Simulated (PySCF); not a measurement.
## Levels of Rf⁷⁵⁺ from EOM-EA-GCCSD

Reference: closed-shell Rf⁷⁶⁺, [Ar] 3d10; one electron is added. Calculated with PySCF 2.14, two-component X2C-1e with screened spin-orbit coupling, an uncontracted even-tempered set (17 s from 10 bohr⁻², ratio 2.6; 15 p from 14 bohr⁻², ratio 2.6; 10 d from 14 bohr⁻², ratio 2.6; 5 f from 14 bohr⁻², ratio 2.8); frozen [Ar]; the 94 highest virtual spinors dropped; of the others 70 kept and the rest restored at second order. No Breit or QED terms. Binding energies in eV.

```
level  Koopmans
4s1/2    6574.7
4p1/2    6383.9
4p3/2    5729.0
```

(1) How does correlation move these levels?

For comparison, the ionisation energy of Rf⁷⁵⁺ is 6570 ± 100 eV (theoretical estimate listed by NIST; NIST Atomic Spectra Database, ionization energies).

Answers

(1) 4s1/2: second order 6576.4, EOM-CCSD 6576.4; 4p1/2: second order 6385.7, EOM-CCSD 6385.7; 4p3/2: second order 5730.4, EOM-CCSD 5730.4.

Run time: the PySCF run behind this took 11 s (wall time) on one thread of Arm Neoverse V2. The host was shared with other jobs. Work shared with other runs, such as the integrals, isn't counted.
